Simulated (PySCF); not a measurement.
Calculation: PBE0-D3(BJ)/def2-TZVP // PBE-D3(BJ)/def2-SVP run with PySCF 2.14.0. Gas-phase values, no solvent. One relaxed conformer stands for a flexible species; it need not be the lowest. Excitations are Tamm–Dancoff values on a coarser integration grid. The basis has no diffuse functions, so Rydberg states are missing or too high.

Reference species (SMILES): `[F][GeH2][GeH2][GeH2][GeH2][GeH2][GeH2][GeH2][GeH2][F]` (neutral, multiplicity 1).

```json
{
 "LUMO": "-1.69 eV",
 "S1–T1 gap (TDA)": "0.73 eV"
}
```

Changed species: `[F][GeH2][GeH2][GeH2][GeH2][GeH2][GeH2][GeH2][F]` (n = 7; the reference has n = 8).

### Question
What does the change do to the LUMO and S1–T1 gap (TDA)?

### Answer
the LUMO increases by 0.04 eV, to -1.65 eV; the S1–T1 gap (TDA) increases by 0.07 eV, to 0.80 eV.
